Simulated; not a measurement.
Consider the formal exchange of groups at a Te–B bond: `CB[Te]C` + `CC` → `CC[Te]C` + `BC`.

Computed with an electronic-structure code on PBE0-D4/def2-TZVP structures; ΔE is electronic, products minus reactants. CBS: MP2 limit from def2 TZ/QZ plus the TZ coupled-cluster correction, frozen cores. This one scheme is used for every species. Functionals use def2-TZVPP. B3LYP here is the variant with VWN-RPA as its local correlation; programs differ in this. Elements past krypton have def2 core potentials. For Te outer-core shells are correlated without core-valence functions, which leaves a few kJ/mol of doubt a bond. One conformer a species, not always the lowest.

```
             level  ΔE (kJ/mol)  difference from CCSD(T)/CBS
            PBE-D4        126.2                          9.7
         r2SCAN-D4        125.3                          8.8
           PBE0-D4        123.9                          7.4
          B3LYP-D4        116.3                         -0.2
           ωB97X-V        113.7                         -2.8
           ωB97M-V        114.5                         -2.0
            B2PLYP        117.6                          1.1
               PBE        126.4                          9.9
            r2SCAN        125.3                          8.8
              PBE0        124.0                          7.5
             B3LYP        116.7                          0.2
     HF/def2-TZVPP        106.6                         -9.9
    MP2/def2-TZVPP        119.0                          2.5
SCS-MP2/def2-TZVPP        113.0                         -3.5
   CCSD/def2-TZVPP        116.2                         -0.3
CCSD(T)/def2-TZVPP        118.9                          2.4
     HF/def2-QZVPP        105.5                        -11.0
    MP2/def2-QZVPP        117.3                          0.8
SCS-MP2/def2-QZVPP        111.5                         -5.0
      HF/CBS(def2)        105.4                        -11.1
     MP2/CBS(def2)        116.6                          0.1
    CCSD/CBS(def2)        113.8                         -2.7
       CCSD(T)/CBS        116.5                            0
```

Largest T1 diagnostic among the species: 0.013.

In def2-TZVPP, CCSD(T) changes the Hartree–Fock value by +12.3 kJ/mol (the triples alone add +2.7 kJ/mol) and MP2 changes it by +12.4 kJ/mol.

CCSD(T)/CBS has its own doubt, a few kJ/mol and more with outer-core shells, so smaller differences from it don't rank the levels.

Wall-clock times of runs on species here (7 to 12 atoms): PBE-D4/def2-TZVPP single point (4 runs), 0.75 to 2.4 s each on 2 to 4 threads; r2SCAN-D4/def2-TZVPP single point (4 runs), 1.1 to 4.5 s each on 2 to 4 threads; B97M-V/def2-TZVPP single point (3 runs), 1.8 to 8 s each on 2 to 4 threads; PBE0-D4/def2-TZVP relaxation (4 runs), 2.7 to 28 s each on 2 to 4 threads; PBE0-D4/def2-TZVP vibrational analysis (3 runs), 20 s to 2.1 min each on 2 to 4 threads; CCSD(T)/def2-QZVPP single point (2 runs), 6.5 s to 4.8 min each on 2 threads, plus one NVIDIA H100 GPU for one of the runs. They ran on Arm Neoverse V1 or Arm Neoverse V2 (where recorded). Some hosts and some GPUs were shared, so the times are rough. The program was a development build.
